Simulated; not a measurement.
The numbers below are computed, except where a source is named.
Fr3+, 84 electrons, occupied as [Hg] 6p4.

Level of theory: scalar-relativistic Kohn-Sham, PBE, spin-unpolarised, spherical densities, finite nucleus; Fermi nuclear charge, rms radius 5.6951 fm (a radial shooting solver on a logarithmic mesh with Libxc functionals).

Energy parts (Ry):
part                        energy
total                  -48492.5500
kinetic                 55780.4220
electron-nucleus      -121593.4181
Hartree                 18174.1695
exchange-correlation     -853.7235

Orbitals (lengths in bohr, moments of r in powers of bohr):
orbital  occ.  eigenvalue (Ry)      <r>
1s          2        -7448.149  0.01480
2s          2        -1364.409  0.06222
2p          6        -1154.249  0.05719
3s          2        -338.1397   0.1605
3p          6        -278.8747   0.1635
3d         10        -222.8584   0.1484
4s          2        -83.37371   0.3502
4p          6        -63.96506   0.3751
4d         10        -42.89215   0.3913
4f         14        -20.01818   0.3971
5s          2        -18.33875   0.7498
5p          6        -12.60382   0.8469
5d         10         -6.27500    1.029
6s          2         -4.01334    1.708
6p          4         -2.70678    2.074

The highest occupied level is 6p at -36.828 eV. For comparison, the ionisation energy in NIST's Atomic Spectra Database is 39 eV (theoretical). In exact Kohn-Sham theory the highest level is minus the ionisation energy, but local and semilocal functionals leave it too shallow, through self-interaction and a potential that decays too fast; potentials with the right tail come closer. The electron density at the nucleus is 4.459e+06 e/bohr^3 (large components only). Summed over all electrons, <r^2> = 50.05 bohr^2, which gives a Langevin (diamagnetic) susceptibility term of -39.6 x 10^-6 cm^3/mol. The density falls to 0.001 e/bohr^3 at r = 3.76 bohr.

Beside tabulated values, note that spin-unpolarised runs miss the spin-polarisation part of the exchange energy of open shells, and scalar-relativistic runs lack spin-orbit coupling.

The run behind this took 0.2 s of wall time on one thread (processor not recorded).
